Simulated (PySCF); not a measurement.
Computed shifts of a molecule C3H3BFNO, PBE/pcSseg-1 (PySCF), GIAO, gas phase, equivalent atoms averaged, in ppm (number of nuclei): ¹⁹F: -129.8 (1). ¹⁵N: 344.4 (1). ¹³C: 183.0 (1), 164.5 (1), 119.4 (1). ¹H: 9.41 (1), 7.84 (1), 6.52 (1). References: ¹⁹F against CFCl3 (σ = 133.6 ppm); ¹¹B against BF3 (σ = 83.9 ppm); ¹⁵N against NH3 (σ = 267.0 ppm); ¹³C against TMS (σ = 182.0 ppm); ¹⁷O against H2O (σ = 334.3 ppm); ¹H against TMS (σ = 31.49 ppm), references at their B3LYP-D3(BJ)/def2-TZVP geometries, non-relativistic. The structure is a stationary point at B3LYP-D3(BJ)/def2-SVP. Other conformers were not sampled.

**Question.** Identify the compound among the candidates.
A. C=C1OC=NB1F
B. O=C[C@H]1N=CB1F
C. N#CCB(F)C=O
D. FB1N=CC=CO1

**Answer.** D, FB1N=CC=CO1
